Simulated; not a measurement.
Reactions of C₂H₆O₂Zn, SMILES `C[O][Zn][O]C`.

Isolated molecules relaxed with PBE0-D4/def2-TZVP; ΔE leaves out vibrations. CBS: MP2 limit from def2 TZ/QZ plus the TZ coupled-cluster correction, frozen cores. This one scheme is used for every species, atoms too. Open shells (•) are unrestricted, without spin–orbit coupling. Spin–orbit coupling would lower the free atoms: a little for C, O. Scalar relativity is left out up to krypton. One conformer a species, not always the lowest.

Task: Order these by ΔE at CCSD(T)/CBS, lowest first. (Estimate.)
A. `C[O][Zn][O]C` + `O[SiH3]` → `C[O][Zn][O][SiH3]` + CH₃OH
B. `C[O][Zn][O]C` + HCl → `C[O][Zn][Cl]` + CH₃OH
C. `C[O][Zn][O]C` → `C[O][ZnH]` + `C=O`
D. `C[O][Zn][O]C` + `O[SiH](F)[SiH3]` → `CO[SiH](F)[SiH3]` + `C[O][Zn][OH]`
E. `C[O][Zn][O]C` + NH₃ → `C[O][Zn][NH2]` + CH₃OH
F. `C[O][Zn][O]C` + H₂ → `C[O][ZnH]` + CH₃OH
G. `C[O][Zn][O]C` → 2 C• + 6 H• + 2 O• + Zn (atom)

Result: B (-106.4 kJ/mol), A (-33.5 kJ/mol), D (-13.8 kJ/mol), F (+1.8 kJ/mol), E (+12.8 kJ/mol), C (+126.8 kJ/mol), G (+3845.8 kJ/mol).

Largest T1 diagnostic: 0.017, for Zn (atom).

Wall-clock times of runs on species here: PBE0-D4/def2-TZVP vibrational analysis (14 runs), 0.15 s to 5 min each. They ran on 2 to 4 threads of various AMD EPYC and Arm Neoverse processors (where recorded), plus one NVIDIA H100 GPU for one of the runs. Some shared hosts and GPUs; development build.
